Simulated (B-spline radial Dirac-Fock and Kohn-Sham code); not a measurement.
**X-ray form factors of mendelevium in several charge states**

Calculated with an atomic code on a B-spline grid, using Dirac-Fock densities.

Configurations: Md⁸⁸⁺ [Ne] 3s2 3p1; Md⁸⁹⁺ [Ne] 3s2; Md⁹⁰⁺ [Ne] 3s1; Md⁹¹⁺ [He] 2s2 2p6. The first column is f₀ of Md⁸⁸⁺, the others are differences from it.

```
s (Å⁻¹)   Md⁸⁸⁺  Δ Md⁸⁹⁺  Δ Md⁹⁰⁺  Δ Md⁹¹⁺
      0  13.000   -1.000   -2.000   -3.000
    0.1  12.995   -0.999   -1.997   -2.996
    0.2  12.979   -0.995   -1.990   -2.985
    0.3  12.953   -0.988   -1.978   -2.967
    0.4  12.916   -0.980   -1.960   -2.941
    0.5  12.869   -0.968   -1.938   -2.909
    0.7  12.746   -0.939   -1.881   -2.824
    0.9  12.586   -0.900   -1.806   -2.713
    1.1  12.392   -0.855   -1.717   -2.581
    1.4  12.044   -0.775   -1.561   -2.349
```
